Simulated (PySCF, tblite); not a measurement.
Isomers of C5H12OSi3. Method: GFN2-xTB as coded in tblite; computed harmonic values from a numerical Hessian at the method's own geometry, unscaled. Against measured fundamentals such values can be off by several per cent, at times by over 20. Modes of hydrogen on silicon can be 10 to 20 % off. One conformer each.

Electronic energies: PBE0/pcSseg-1 single points on the GFN2-xTB geometries (PySCF, gas phase).

```
                            SMILES  electronic energy, lowest = 0 (kJ/mol)
 C#C[SiH2][Si@H]1C[C@H](O[SiH3])C1                                    73.8
O=C1[SiH2][SiH2][SiH2][C@@H]1C1CC1                                    14.9
    [SiH3]C([SiH3])([SiH3])c1ccco1                                     0.0
```

Problem. How do GFN2-xTB zero-point energies change the relative energies?

Solution. 
| SMILES | ZPE (kJ/mol) | of it from modes above 1550 cm⁻¹ | electronic (kJ/mol) | with ZPE, lowest = 0 (kJ/mol) | lowest mode (cm⁻¹) | rings |
| --- | --- | --- | --- | --- | --- | --- |
| [SiH3]C([SiH3])([SiH3])c1ccco1 | 361.8 | 187.8 | 0.0 | 0.0 | 21 | 1 |
| O=C1[SiH2][SiH2][SiH2][C@@H]1C1CC1 | 383.9 | 199.1 | 14.9 | 37.0 | 45 | 2 |
| C#C[SiH2][Si@H]1C[C@H](O[SiH3])C1 | 375.9 | 201.8 | 73.8 | 87.9 | 3i | 1 |

The zero-point energies span 22.1 kJ/mol, from `[SiH3]C([SiH3])([SiH3])c1ccco1` to `O=C1[SiH2][SiH2][SiH2][C@@H]1C1CC1`. Slightly imaginary modes are left out of the zero-point energy: `C#C[SiH2][Si@H]1C[C@H](O[SiH3])C1` 2.5i cm⁻¹. The order is unchanged.

Problem. And how do the electronic energies of GFN2-xTB itself compare?

Solution. `[SiH3]C([SiH3])([SiH3])c1ccco1` 0.0; `O=C1[SiH2][SiH2][SiH2][C@@H]1C1CC1` 154.8; `C#C[SiH2][Si@H]1C[C@H](O[SiH3])C1` 105.2 kJ/mol, lowest = 0. Against the energies above, taken from the same isomer `[SiH3]C([SiH3])([SiH3])c1ccco1`, the largest difference is 139.9 kJ/mol.

Wall-clock times with 21 atoms in the input: PBE0/pcSseg-1 NMR shielding in PySCF (3 runs), 57 s to 2.7 min each. They ran on one thread of various Arm Neoverse and Intel Xeon processors. The hosts were shared, so the times are rough.
